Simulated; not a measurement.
Task: Coulomb parameter of the 3d shell of the nickel ion Ni+ in the model configuration [Ar] 3d8 4p1, as a second difference U = [E(n + 0.25) + E(n - 0.25) - 2 E(n)] / (0.25)^2 with all orbitals relaxed. "Bare": the charge of the atom changes with n. "Screened": the 4p shell takes up the change at fixed total charge, which measures U(3d,3d) + U(4p,4p) - 2 U(3d,4p). Method: Dirac Kohn-Sham, PBEsol, spin-unpolarised, spherical densities, finite nucleus; open shells are shared between the two j in proportion to 2j + 1; Fermi nuclear charge, rms radius 3.7757 fm; computed with a radial shooting solver on a logarithmic mesh with Libxc functionals. Estimate both.

Result: U(bare) = 15.105 eV, U(screened by 4p) = 5.128 eV.

Time and hardware: 5 timed runs behind this took 0.08 to 0.09 s of wall time each (median 0.08 s), on one thread (processor not recorded).
